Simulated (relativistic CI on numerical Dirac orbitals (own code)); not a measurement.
Computed by Dirac-Coulomb-Breit CI, KLI orbitals optimised for each configuration, model QED (radiative potential, 1s self-energy scaled to tabulated hydrogen-like ionisation energies), unscaled Slater integrals (own radial code, finite nucleus).

The strongest absorption lines from the ground level of an ion, among the configurations computed and to levels below about 457 eV (vacuum wavelength in nm, gf): 2.9753 (0.88), 3.0647 (6.7), 3.2007 (1.6), 4.2934 (3.8e-06), 4.4896 (2.1e-06), 4.7104 (8.1e-06), 4.7360 (2.1e-05), 4.8225 (6.4e-06).

Q: Which ion is it?
A. Bk³⁷⁺
B. Bk³⁹⁺
C. Lr⁴⁵⁺
D. Pa³³⁺

A: B. Bk³⁹⁺ has 58 electrons and the ground level 4s2 4p6 4d10 4f12 3H_6; the strongest line goes to 4s2 4p6 4d9 4f13 3G°_5. The pattern of lines fixes the number of electrons, and along that sequence the line energies rise steadily with the charge (about as its square where n changes within one kind of shell, about linearly where n is kept but much faster in heavy ions where fine structure, which grows about as Z⁴, sets the gap, and irregularly where shells cross), which fixes Z. Configurations outside the model, such as inner-shell arrays, can give stronger lines. At this charge energies of transitions that change n are usually good to better than 1 %, and those within a shell (Δn = 0) to a few per cent. Terms inside the open d or f shell come out 10 to 20 % too wide with unscaled integrals.

LS names give the leading component of a level, which can be under half, so a name can repeat, a term be missing and a line seem to break the LS rules.

Time and hardware: the calculation behind this took 2.6 s on one thread (processor not recorded).
